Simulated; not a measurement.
All-electron atom: Zn3+ in [Ar] 3d9.

All-electron calculation, Dirac Kohn-Sham, BLYP, spin-unpolarised, spherical densities, finite nucleus; open shells are shared between the two j in proportion to 2j + 1; Fermi nuclear charge, rms radius 3.9283 fm. Program: a radial shooting solver on a logarithmic mesh with Libxc functionals.

Energy parts (hartree):
| part | energy |
|---|---|
| total | -1793.90921 |
| kinetic | 1827.38909 |
| electron-nucleus | -4286.11303 |
| Hartree | 735.62073 |
| exchange-correlation | -70.80600 |

Orbitals (lengths in bohr, moments of r in powers of bohr; <r^-3> diverges for s and p1/2):
| orbital | occ. | eigenvalue (hartree) | <r> | <r^4> | <r^-3> | <r^2> | small-component weight |
|---|---|---|---|---|---|---|---|
| 1s1/2 | 2 | -351.6327 | 0.05030 | 0.00002982 | - | 0.003405 | 1.17e-02 |
| 2s1/2 | 2 | -44.12726 | 0.2260 | 0.006326 | - | 0.06032 | 2.24e-03 |
| 2p1/2 | 2 | -39.05668 | 0.1959 | 0.004510 | - | 0.04716 | 2.23e-03 |
| 2p3/2 | 4 | -38.17859 | 0.1993 | 0.004778 | 770.0 | 0.04869 | 2.19e-03 |
| 3s1/2 | 2 | -6.27760 | 0.6775 | 0.4549 | - | 0.5299 | 5.04e-04 |
| 3p1/2 | 2 | -4.66775 | 0.6994 | 0.5803 | - | 0.5765 | 4.56e-04 |
| 3p3/2 | 4 | -4.55304 | 0.7097 | 0.6152 | 101.3 | 0.5936 | 4.46e-04 |
| 3d3/2 | 3.6 | -1.87204 | 0.8189 | 1.765 | 10.63 | 0.8583 | 3.23e-04 |
| 3d5/2 | 5.4 | -1.85749 | 0.8239 | 1.808 | 10.36 | 0.8688 | 3.21e-04 |
| 4s1/2 | 0 | -1.32139 | 2.017 | 31.90 | - | 4.597 | 7.48e-05 |
| 4p1/2 | 0 | -1.00328 | 2.323 | 57.19 | - | 6.116 | 5.80e-05 |
| 4p3/2 | 0 | -0.99298 | 2.346 | 59.32 | 9.198 | 6.235 | 5.72e-05 |

The highest occupied level is 3d5/2 at -50.545 eV. The electron density at the nucleus is 2.508e+04 e/bohr^3. Summed over all electrons, <r^2> = 12.79 bohr^2, which gives a Langevin (diamagnetic) susceptibility term of -10.1 x 10^-6 cm^3/mol.

Cost: the run behind this took 0.09 s (wall time) on one thread of Arm Neoverse V2. The host was shared, so the time is rough.
